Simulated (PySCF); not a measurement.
Compound: C₆H₁₂F₂OSi.
Atom-mapped SMILES: `[F:1][CH2:2][C@@H:3]1[CH2:4][C@H:5]([F:6])[O:7][CH2:8][CH2:9][SiH2:10]1`

NICS = −σ at a ghost point: NICS(0) at the centroid of the ring atoms, NICS(1) 1 Å to either side along the normal of their mean plane, zz for the tensor component along that normal. Level: GIAO PBE0/pcSseg-1 (PySCF, non-relativistic, gas phase) on the GFN2-xTB geometry, one conformer.

Ring bond lengths (Å), with Mayer bond orders in brackets: C3–C4 1.528 (0.98), C4–C5 1.520 (1.03), C5–O7 1.378 (0.96), O7–C8 1.422 (0.87), C8–C9 1.523 (1.03), C9–Si10 1.913 (0.87), Si10–C3 1.923 (0.82).

Question: What do the NICS probes read (ppm)?

Answer: 
| ring | type | NICS(0) | NICS(1), two faces | NICS(1)zz, two faces | rms pucker (Å) | centre to ring atoms, mean (Å) |
| --- | --- | --- | --- | --- | --- | --- |
| C3–C4–C5–O7–C8–C9–Si10 | 7-membered ring with O and Si; formal bonds all single | -5.5 | -5.5 / -3.0 | 0.6 / 1.6 | 0.37 | 1.68 |

Question: What do they say, and how far can they be read as aromaticity?

Answer: 
- C3–C4–C5–O7–C8–C9–Si10: mean NICS(1)zz 1.1 ppm, near zero. C3, C4, C5, C8, C9, Si10 have four or more neighbours, so the value isn't read as a sign of a π ring current.

Run time: the PBE0/pcSseg-1 NMR shielding run behind this (22 atoms in its input) took 2.6 min on one thread of Intel Xeon at 2.5 GHz, with a peak memory of 1.1 GiB. The machine was shared with other jobs.
